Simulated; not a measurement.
Bk2+, configuration [Xe] 4f14 5d10 5f9 6s1 6p6 7s1 (not the ground configuration). Calculated with a radial shooting solver on a logarithmic mesh with Libxc functionals: scalar-relativistic Kohn-Sham, r2SCAN, spin-polarised, spherical densities, finite nucleus; open shells are filled with parallel spins first (spin-orbit coupling, left out, can overturn this in heavy ions); meta-GGA in the generalised Kohn-Sham scheme; Fermi nuclear charge, rms radius 5.82 fm (estimated from 0.836 A^(1/3) + 0.57 fm).

X-ray form factor f0, the Fourier transform of the density (f0(0) = 95):

sin(theta)/lambda (1/angstrom)  f0 (electrons)
0.05                                    93.893
0.1                                     90.916
0.15                                    86.805
0.2                                     82.217
0.25                                    77.564
0.3                                     73.085
0.4                                     65.083
0.5                                     58.461
0.6                                     52.956
0.8                                     44.272
1                                       37.781
1.25                                    31.580
1.5                                     26.570
2                                       19.181

The run behind this needed 0.36 s on one thread (processor not recorded).
